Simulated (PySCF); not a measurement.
Here is a job for PySCF.
```python
from pyscf import gto, scf

mol = gto.M(
    atom='''
B     0.45246787    1.03175198    0.70924270
H     1.55663385    1.12076363    1.16677293
H     0.54786695    1.94634000   -0.05385383
H    -0.12513580    0.99820092    1.75477456
P    -0.19992142   -0.43646577   -0.30320099
H     0.47015962   -0.69637951   -1.47983857
H    -1.50405231   -0.32751939   -0.73136377
H    -0.20899039   -1.65317897    0.34530999
''',
    basis='def2-sv(p)',
    charge=1,
    spin=1,
    verbose=3,
)

mf = scf.UHF(mol)
mf.kernel()
```

**Question.** What does this run give for the Mulliken (on the basis functions themselves) charges in atom order, nuclear repulsion energy, total energy, <S^2>, HOMO energy?

**Answer.** 
- Mulliken (on the basis functions themselves) charges in atom order: B1 -0.39, H2 0.34, H3 0.20, H4 0.20, P5 0.11, H6 0.18, H7 0.19, H8 0.18
- nuclear repulsion energy: 59.8538 Eh
- total energy: -368.3865 Eh
- <S^2>: 0.768
- HOMO energy: -18.93 eV

These values belong to the state on which the SCF converged, which isn't shown to be the lowest.
